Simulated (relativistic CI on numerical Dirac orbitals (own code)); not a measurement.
# Slater and spin-orbit integrals, Ac52+

These numbers are calculated, not measured: Dirac-Coulomb-Breit CI, KLI orbitals optimised for each configuration, model QED, unscaled Slater integrals (own radial code, finite nucleus).

Slater integrals F^k, G^k are unscaled and averaged over j, outside the closed core [Ar] 3d10; ζ comes from projecting the Hamiltonian with its Breit term on Σ l·s of the shell.

- 4s2 4p6 4d: ζ(4d) = 164840 cm⁻¹; <r>(4d) = 0.3174, <r^2>(4d) = 0.1153 (bohr units).
- 4s2 4p6 4f: ζ(4f) = 33686 cm⁻¹; <r>(4f) = 0.2909, <r^2>(4f) = 0.09532 (bohr units).
- 4s2 4p5 4d2: ζ(4p) = 1.3385e+06, F^2(4d,4d) = 313790, F^4(4d,4d) = 213990, F^2(4p,4d) = 312670, G^1(4p,4d) = 384010, G^3(4p,4d) = 246820, ζ(4d) = 164330 cm⁻¹; <r>(4p) = 0.3189, <r^2>(4p) = 0.1155, <r>(4d) = 0.3175, <r^2>(4d) = 0.1154 (bohr units).

**Question.** Give the Racah parameters of the d shell in 4s2 4p5 4d2.

**Answer.** B = F²/49 − 5F⁴/441 = 3978 cm⁻¹ and C = 35F⁴/441 = 16983 cm⁻¹.

Averages of the first 10 configurations, taken without configuration mixing, which lowers the lowest level and can move excited configurations by several eV; other configurations of the list can lie among them:

```csv
Configuration,Parity,States,Average energy above the lowest level (eV)
4s2 4p6 4d,even,10,33.0
4s2 4p6 4f,odd,14,319.9
4s2 4p5 4d2,odd,270,365.1
4s2 4p5 4d 4f,even,840,649.0
4s 4p6 4d2,even,90,690.4
4s 4p6 4d 4f,odd,280,974.5
4s2 4p6 5s,even,2,903.6
4s2 4p6 5p,odd,6,1047.0
4p6 4d3,even,120,1353.8
4p5 4d4,odd,1260,1681.8
```

Timing: the run behind this took 2.6 s of wall time on one thread of Arm Neoverse N1. The host was shared with other jobs.
